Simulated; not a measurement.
Consider the formal exchange of groups at a C–C bond: `COC(CCl)(OC)OC` + `O[BH][GeH3]` → `O[B]([GeH3])CCl` + `COC(OC)OC`.

Computed with an electronic-structure code on PBE0-D4/def2-TZVP structures; ΔE is electronic, products minus reactants. CCSD(T)/CBS is the MP2 limit (def2-TZVPP, def2-QZVPP) plus CCSD(T) − MP2 in def2-TZVPP, frozen cores. Functionals use def2-TZVPP. For Ge outer-core shells are correlated without core-valence functions, which leaves a few kJ/mol of doubt a bond. Scalar relativity is left out up to krypton. One conformer a species, not always the lowest.

CCSD(T)/CBS gives -37.0 kJ/mol.

**Question.** Another level gave -36.7 kJ/mol. Which?
A. PBE/def2-TZVPP
B. ωB97M-V/def2-TZVPP
C. PBE-D4/def2-TZVPP
D. r2SCAN-D4/def2-TZVPP

**Answer.** B. ωB97M-V -36.7, PBE -52.8, PBE-D4 -46.7, r2SCAN-D4 -42.2 kJ/mol.

Largest T1 diagnostic among the species: 0.013.

The D4 term adds +9.2 kJ/mol with B3LYP and +5.5 kJ/mol with PBE0; it sums over pairs of atoms, weighted by their polarisabilities, and B3LYP, whose exchange is more repulsive, gets the larger term. In def2-TZVPP, CCSD(T) changes the Hartree–Fock value by +8.6 kJ/mol (the triples alone add +1.8 kJ/mol) and MP2 changes it by +9.4 kJ/mol. From PBE to PBE0 (25 % exact exchange), in def2-TZVPP and without D4, ΔE moves by +3.5 kJ/mol.

B3LYP here is the variant with VWN-RPA as its local correlation; programs differ in this.

CCSD(T)/CBS has its own doubt, a few kJ/mol and more with outer-core shells, so smaller differences from it don't rank the levels.

Wall-clock times of runs on species here (8 to 20 atoms): PBE-D4/def2-TZVPP single point (4 runs), 1.6 to 5.5 s each on 2 to 4 threads, plus one NVIDIA H100 GPU for 2 of the runs; PBE0-D4/def2-TZVP vibrational analysis, 53 s on 2 threads. They ran on various AMD EPYC, Arm Neoverse and Intel Xeon processors. The hosts and some GPUs were shared with other jobs. The program was a development build.
